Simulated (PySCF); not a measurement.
H4B3O3 (SMILES B1OB[OH+]BO1), charge +1, singlet, geometry from GFN2-xTB; HF/6-31G, IEF-PCM(n-hexane) run with PySCF.

Here is a job for PySCF.
```python
from pyscf import gto, scf, solvent

mol = gto.M(
    atom='''
B    -0.94337413    1.05204105   -0.24627441
O    -1.34210952   -0.24615829   -0.05448432
B    -0.54898062   -1.26173336    0.17482172
O     0.86559862   -0.96530661    0.22597057
B     1.33082186    0.38983210    0.02928340
O     0.40619769    1.28987746   -0.18984200
H    -1.70820227    1.90496947   -0.44593814
H    -0.89957058   -2.36156285    0.33638859
H     1.50225201   -1.67529588    0.39217339
H     2.47569089    0.60388981    0.07506864
''',
    basis='6-31g',
    charge=1,
    verbose=4,
)

mf = scf.RHF(mol)
mf = mf.PCM()
mf.with_solvent.method = 'IEF-PCM'
mf.with_solvent.eps = 1.8819
mf.with_solvent.r_probe = 0.5
mf.kernel()
```

What the program printed (banner, timings and long lists left out):

```
PySCF version 2.14.0

[INPUT] verbose = 4
[INPUT] num. atoms = 10
[INPUT] num. electrons = 42
[INPUT] charge = 1
[INPUT] spin (= nelec alpha-beta = 2S) = 0
[INPUT] symmetry False subgroup None
[INPUT] Mole.unit = angstrom
[INPUT] Symbol           X                Y                Z      unit          X                Y                Z       unit  Magmom
[INPUT]  1 B     -0.943374130000   1.052041050000  -0.246274410000 AA   -1.782718738700   1.988069456300  -0.465391186389 Bohr   0.0
[INPUT]  2 O     -1.342109520000  -0.246158290000  -0.054484320000 AA   -2.536219421971  -0.465171751391  -0.102960442883 Bohr   0.0
[INPUT]  3 B     -0.548980620000  -1.261733360000   0.174821720000 AA   -1.037423019494  -2.384330492627   0.330365171425 Bohr   0.0
[INPUT]  4 O      0.865598620000  -0.965306610000   0.225970570000 AA    1.635744325601  -1.824165119132   0.427022489512 Bohr   0.0
[INPUT]  5 B      1.330821860000   0.389832100000   0.029283400000 AA    2.514888835984   0.736675903564   0.055337605996 Bohr   0.0
[INPUT]  6 O      0.406197690000   1.289877460000  -0.189842000000 AA    0.767602386531   2.437515133650  -0.358749386940 Bohr   0.0
[INPUT]  7 H     -1.708202270000   1.904969470000  -0.445938140000 AA   -3.228034455660   3.599870573958  -0.842700953098 Bohr   0.0
[INPUT]  8 H     -0.899570580000  -2.361562850000   0.336388590000 AA   -1.699942025916  -4.462707012447   0.635682306529 Bohr   0.0
[INPUT]  9 H      1.502252010000  -1.675295880000   0.392173390000 AA    2.838844868977  -3.165850390812   0.741100300442 Bohr   0.0
[INPUT] 10 H      2.475690890000   0.603889810000   0.075068640000 AA    4.678377751181   1.141186350316   0.141859170144 Bohr   0.0

nuclear repulsion = 212.620036127676
number of shells = 38
number of NR pGTOs = 148
number of NR cGTOs = 62
basis = 6-31g
ecp = {}

******** <class 'pyscf.solvent._attach_solvent.PCMRHF'> ********
method = PCMRHF
initial guess = minao
damping factor = 0
level_shift factor = 0
DIIS = <class 'pyscf.scf.diis.CDIIS'>
diis_start_cycle = 1
diis_space = 8
diis_damp = 0
SCF conv_tol = 1e-09
SCF conv_tol_grad = None
SCF max_cycles = 50
direct_scf = True
direct_scf_tol = 1e-13
******** <class 'pyscf.solvent.pcm.PCM'> (In testing) ********

WARN: PCM is an experimental feature. It is still in testing.
Features and APIs may be changed in the future.

lebedev_order = 29 (302 grids per sphere)
eps = 1.8819
frozen = False
Set gradient conv threshold to 3.16228e-05
Initial guess from minao.
PCM E_diel = -3.49847743915029e-05
Solvent Energy = -3.49847743915029e-05
init E= -302.778074435854
  HOMO = -0.408513922621009  LUMO = 0.0587859488773892  gap/eV = 12.71588
PCM E_diel = -0.0412569304240468
Solvent Energy = -0.0412569304240468
cycle= 1 E= -300.733040283858  delta_E= 2.05  |g|= 0.68  |ddm|= 2.94
  HOMO = -0.605529258928025  LUMO = -0.0492467598782271  gap/eV = 15.13722
PCM E_diel = -0.0382844707031669
Solvent Energy = -0.0382844707031669
cycle= 2 E= -300.848770275346  delta_E= -0.116  |g|= 0.344  |ddm|= 0.904
  HOMO = -0.655434465782712  LUMO = -0.0298210268807566  gap/eV = 17.02381
PCM E_diel = -0.0388805164547283
Solvent Energy = -0.0388805164547283
cycle= 3 E= -300.871112769647  delta_E= -0.0223  |g|= 0.0746  |ddm|= 0.264
  HOMO = -0.640062673725407  LUMO = -0.0164627726727853  gap/eV = 16.96902
PCM E_diel = -0.0387236016034152
Solvent Energy = -0.0387236016034152
cycle= 4 E= -300.872729593692  delta_E= -0.00162  |g|= 0.0118  |ddm|= 0.0882
  HOMO = -0.641158146996555  LUMO = -0.0174758258387244  gap/eV = 16.97126
PCM E_diel = -0.03873015161091
Solvent Energy = -0.03873015161091
cycle= 5 E= -300.872781672007  delta_E= -5.21e-05  |g|= 0.0049  |ddm|= 0.0204
  HOMO = -0.641820873877903  LUMO = -0.0179937684407632  gap/eV = 16.97520
PCM E_diel = -0.0387278557696247
Solvent Energy = -0.0387278557696247
cycle= 6 E= -300.872787857243  delta_E= -6.19e-06  |g|= 0.000938  |ddm|= 0.00587
  HOMO = -0.641811788534554  LUMO = -0.0179185595422713  gap/eV = 16.97700
PCM E_diel = -0.0387288816419813
Solvent Energy = -0.0387288816419813
cycle= 7 E= -300.872788366429  delta_E= -5.09e-07  |g|= 0.00021  |ddm|= 0.0025
  HOMO = -0.641846544176686  LUMO = -0.017930981338494  gap/eV = 16.97761
PCM E_diel = -0.0387286641991004
Solvent Energy = -0.0387286641991004
cycle= 8 E= -300.872788396296  delta_E= -2.99e-08  |g|= 5.17e-05  |ddm|= 0.000438
  HOMO = -0.641850271450159  LUMO = -0.0179378806456669  gap/eV = 16.97752
PCM E_diel = -0.0387286823603986
Solvent Energy = -0.0387286823603986
cycle= 9 E= -300.872788398054  delta_E= -1.76e-09  |g|= 1e-05  |ddm|= 0.000115
  HOMO = -0.641850138028383  LUMO = -0.0179374685142386  gap/eV = 16.97753
PCM E_diel = -0.0387286678879128
Solvent Energy = -0.0387286678879128
cycle= 10 E= -300.872788398116  delta_E= -6.21e-11  |g|= 2.46e-06  |ddm|= 2.38e-05
  HOMO = -0.641850497105273  LUMO = -0.0179379212563988  gap/eV = 16.97753
PCM E_diel = -0.0387286671471227
Solvent Energy = -0.0387286671471227
Extra cycle  E= -300.87278839812  delta_E= -3.98e-12  |g|= 9.82e-07  |ddm|= 3.1e-06
converged SCF energy = -300.87278839812
```
